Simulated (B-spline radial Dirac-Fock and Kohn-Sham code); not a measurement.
**Electron momentum distribution of U⁶⁺: Compton profiles**

System: U⁶⁺ in the configuration [Xe] 4f14 5d10 6s2 6p6.

The run's input, task.json:

```json
{"items": [{
  "Z": 92,
  "q": 6,
  "cfg": [[1, 0, 2], [2, 0, 2], [2, 1, 6], [3, 0, 2], [3, 1, 6], [3, 2, 10], [4, 0, 2], [4, 1, 6], [4, 2, 10], [4, 3, 14], [5, 0, 2], [5, 1, 6], [5, 2, 10], [6, 0, 2], [6, 1, 6]],
  "A": 238,
  "rrms": 5.8571,
  "do": ["scatter"],
  "s": [0.0, 0.05, 0.1, 0.15, 0.2, 0.25, 0.3, 0.35, 0.4, 0.45, 0.5, 0.6, 0.7, 0.8, 0.9, 1.0, 1.1, 1.2, 1.4, 1.6, 1.8, 2.0, 2.5, 3.0, 3.5, 4.0, 5.0, 6.0],
  "pz": [0, 0.1, 0.14, 0.19, 0.27, 0.37, 0.51, 0.71, 0.98, 1.4, 1.9, 2.6, 3.6, 5.0, 6.9, 9.6, 13.0, 18.0, 26.0, 35.0, 49.0],
  "hv_scatter": [1000, 2000, 8047.8, 17479.3, 20000, 50000, 100000, 500000]
}]}
```

Launch: `python xray_run.py task.json out`

These are calculated numbers from an atomic code on a B-spline grid; the model is the impulse approximation on Dirac-Fock densities. pz is in atomic units of momentum; subshell profiles are per electron, for a selection of subshells; open shells are spread over both j values by their weights.

| pz | J total | J 2s1/2 | J 3s1/2 | J 4d3/2 | J 6p3/2 |
| --- | --- | --- | --- | --- | --- |
| 0.71 | 7.912 | 0.0266 | 0.0579 | 0.0589 | 0.318 |
| 0.98 | 7.167 | 0.0266 | 0.0575 | 0.0589 | 0.238 |
| 1.4 | 6.039 | 0.0265 | 0.0565 | 0.0589 | 0.109 |
| 1.9 | 5.156 | 0.0264 | 0.0550 | 0.0588 | 0.0361 |
| 2.6 | 4.319 | 0.0261 | 0.0522 | 0.0585 | 0.0262 |
| 3.6 | 3.245 | 0.0257 | 0.0471 | 0.0568 | 0.0151 |
| 5 | 2.406 | 0.0248 | 0.0386 | 0.0503 | 0.00323 |
| 6.9 | 1.824 | 0.0232 | 0.0269 | 0.0349 | 0.00245 |
| 9.6 | 1.162 | 0.0203 | 0.0140 | 0.0142 | 0.000729 |
| 13 | 0.6927 | 0.0163 | 0.00623 | 0.00373 | 0.000264 |
| 18 | 0.3804 | 0.0106 | 0.00448 | 0.00229 | 0.000172 |
| 26 | 0.1739 | 0.00435 | 0.00342 | 0.00151 | 2.56e-05 |
| 35 | 0.08462 | 0.00143 | 0.00122 | 0.000524 | 1.77e-05 |
| 49 | 0.03442 | 0.000646 | 0.000195 | 8.72e-05 | 1.02e-05 |

Question: What is the peak value J(0), and which subshell contributes most to it?

Answer: J(0) = 8.782. The 6p3/2 subshell gives the largest part, 17 %.

Mean momentum ⟨p⟩ by subshell (a.u.): 1s1/2 111, 2s1/2 39.5, 2p1/2 51.3, 2p3/2 41.3, 3s1/2 19.6, 3p1/2 23.3, 3p3/2 20.3, 3d3/2 24.4, 3d5/2 23.5, 4s1/2 10.5, 4p1/2 11.8, 4p3/2 10.6, 4d3/2 11.9, 4d5/2 11.5, 4f5/2 12.5, 4f7/2 12.4, 5s1/2 5.22, 5p1/2 5.62, 5p3/2 5.07, 5d3/2 5.16, 5d5/2 4.99, 6s1/2 2.44, 6p1/2 2.54, 6p3/2 2.29.
